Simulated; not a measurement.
Values are calculated unless marked as measured or tabulated.
Ra+, configuration [Rn] 7s1. Code: a radial shooting solver on a logarithmic mesh with Libxc functionals. Model: Dirac Kohn-Sham, BLYP, spin-unpolarised, spherical densities, finite nucleus; Fermi nuclear charge, rms radius 5.7211 fm.

Normalised radial functions P(r) = r R(r) (large component), r in bohr:

```
   r/bohr * 5p3/2, o 5d5/2 (the largest magnitude, 1.3, reaches the edge; | marks zero, & curves that meet)
 0.000919                             &
 0.001485                             &
   0.0024                             &
 0.003879                             o*
 0.006268                             o*
  0.01013                             o  *
  0.01637                             |o   *
  0.02646                             | o    *
  0.04275                             |   o  *
   0.0691                            *|       o
   0.1126                   *         |       o
   0.1819                           o*|
    0.294                o            |              *
   0.4751                         *   |o
   0.7678  *                          |                     o
    1.241               *             |                 o
    2.005                           * |    o
     3.24                             &
    5.237                             &
    8.463                             &
    13.68                             &
```

5p3/2: eigenvalue -154.44 eV, 3 radial nodes at r = 0.0660, 0.187, 0.446 bohr, <r> = 0.849 bohr, 90 % of the charge inside 1.21 bohr. 5d5/2: eigenvalue -71.956 eV, 2 radial nodes at r = 0.168, 0.467 bohr, <r> = 1.01 bohr, 90 % of the charge inside 1.48 bohr.

The run behind this took 0.19 s (wall time) on one thread (processor not recorded).
